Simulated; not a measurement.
Reactions of CH₆ClNSi₂, SMILES `[SiH3][Si]1(Cl)CN1`.

Gas-phase electronic energies from the program, PBE0-D4/def2-TZVP geometries. CCSD(T)/CBS is the MP2 limit (def2-TZVPP, def2-QZVPP) plus CCSD(T) − MP2 in def2-TZVPP, frozen cores. This one scheme is used for every species, atoms too. DFT in def2-TZVPP. No spin–orbit coupling; open shells (•) take unrestricted orbitals. Spin–orbit coupling would lower the free atoms: a little for C, Cl, Si. Each species was taken in one conformer, which may not be the lowest.

```tsv
reaction	B2PLYP (kJ/mol)	MP2/CBS(def2) (kJ/mol)	HF/CBS(def2) (kJ/mol)
`[SiH3][Si]1(Cl)CN1` + H₂O → `O[Si]1(Cl)CN1` + SiH₄	-101	-95	-123
`[SiH3][Si]1(Cl)CN1` → C• + Cl• + 6 H• + N• + 2 Si•	3604	3704	2610
`[SiH3][Si]1(Cl)CN1` + CH₄ → `C[Si]1(Cl)CN1` + SiH₄	4	1	-7
`[SiH3][Si]1(Cl)CN1` → `Cl[SiH]1CN1` + `[SiH2]`	238	260	215
`[SiH3][Si]1(Cl)CN1` → `C=N[SiH]([SiH3])Cl`	-60	-44	-89
`[SiH3][Si]1(Cl)CN1` + `C#CCC` → `C#CCC[SiH3]` + `Cl[SiH]1CN1`	19	15	12
`[SiH3][Si]1(Cl)CN1` → `Cl[SiH]1C[SiH2]N1`	-261	-281	-280
`[SiH3][Si]1(Cl)CN1` + H₂ → `Cl[SiH]1CN1` + SiH₄	-20	-10	-47
`[SiH3][Si]1(Cl)CN1` + `N=CC[SiH3]` → `N=CC[SiH2][SiH3]` + `Cl[SiH]1CN1`	8	7	7
`[SiH3][Si]1(Cl)CN1` + `OC[SiH2]Cl` → `[SiH3]OC[SiH2]Cl` + `Cl[SiH]1CN1`	-84	-85	-110
```

Problem. Give the CCSD(T)/CBS values in the same order. (Best estimate.)

Solution. Computed: -92, 3660, 5, 244, -54, 19, -267, -12, 6, -79 kJ/mol.

Largest T1 diagnostic: 0.014, for `[SiH2]`.

Wall times of runs on species here (2 to 14 atoms): CCSD(T)/def2-QZVPP single point (5 runs), 0.15 to 12 s each on 2 threads; CCSD(T)/def2-TZVPP single point (17 runs), 0.1 s to 14 min each on 2 to 4 threads. They ran on various AMD EPYC, Arm Neoverse and Intel Xeon processors (where recorded). Some hosts were shared with other jobs. The program was a development build.
